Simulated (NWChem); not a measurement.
# InH4OF; SMILES of its parts O.[F][InH2]

```xyz
7

In     0.0463     0.4953    -0.0046
H      0.2295     1.0969    -1.6087
H      0.3185     0.9900     1.6306
F     -1.3716    -1.0204     0.0017
O      1.0205    -1.6698    -0.0708
H      0.0189    -1.8547    -0.0497
H      1.3435    -1.9613     0.8035
```
Atoms are numbered in this order, from 1.

All runs use the structure optimised with PBE-D3(BJ)/def2-SVP. def2 effective core potentials on In; no spin-orbit coupling.

### Question
List the 4 lowest vertical singlet excitations from PBE/def2-SVP with def2 effective core potentials on In, TDA (NWChem).

### Answer
| state | energy (eV) | oscillator strength | leading excitation (squared amplitude) |
|---|---|---|---|
| S1 | 5.55 | 0.001 | HOMO → LUMO (0.99) |
| S2 | 6.05 | 0.000 | HOMO−1 → LUMO (0.95) |
| S3 | 6.47 | 0.020 | HOMO → LUMO+1 (0.67) |
| S4 | 6.52 | 0.003 | HOMO−2 → LUMO (0.92) |
